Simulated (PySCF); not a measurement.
C₂H₄F₂Si₂, SMILES F[SiH](F)C#C[SiH3]. Atoms are numbered in the order given.

```xyz
10

Si     3.1795     0.0726     0.6034
C      1.3511     0.0140     0.3636
C      0.1269    -0.0239     0.1948
Si    -1.6842    -0.0893     0.0041
F     -2.2009     1.3113    -0.6386
F     -2.0650    -1.2716    -1.0442
H      3.8383     0.3309    -0.7200
H      3.6407    -1.2435     1.1583
H      3.5098     1.1765     1.5653
H     -2.3980    -0.3282     1.2861
```
Charge 0, spin multiplicity 1.

Geometry optimised at PBE-D3(BJ)/def2-SVP. The structure was generated by enumeration, and PubChem lists no compound with its InChIKey, so it may never have been made.

Calculation: CAM-B3LYP/def2-TZVP (PySCF).

ESP charges are fitted to the potential on shells at 1.4 to 2.0 van der Waals radii. Atomic charges (e):

```
atom  Löwdin  ESP fit  meta-Löwdin  Mulliken    IAO
----  ------  -------  -----------  --------  -----
Si1     0.30     0.26         0.53      0.27   0.68
C2     -0.17    -0.05        -0.22     -0.13  -0.27
C3     -0.17    -0.28        -0.32     -0.21  -0.38
Si4     0.13     0.80         1.35      0.80   1.52
F5      0.00    -0.27        -0.49     -0.31  -0.53
F6      0.00    -0.27        -0.49     -0.31  -0.53
H7     -0.02    -0.03        -0.08     -0.02  -0.11
H8     -0.02    -0.04        -0.08     -0.02  -0.11
H9     -0.02    -0.04        -0.08     -0.02  -0.11
H10    -0.03    -0.08        -0.11     -0.04  -0.15
```

Task: Give the Mayer and Wiberg (Löwdin basis) orders of the bonds. (An estimate is asked for; the answer gives what the named calculation found.)

Result: 
| bond | Mayer | Wiberg |
|---|---|---|
| Si1–C2 | 0.92 | 1.19 |
| C2–C3 | 2.70 | 2.83 |
| C3–Si4 | 0.99 | 1.15 |
| Si4–F5 | 1.11 | 1.69 |
| Si4–F6 | 1.11 | 1.69 |
| Si1–H7 | 0.96 | 0.94 |
| Si1–H8 | 0.96 | 0.94 |
| Si1–H9 | 0.96 | 0.94 |
| Si4–H10 | 0.96 | 0.91 |
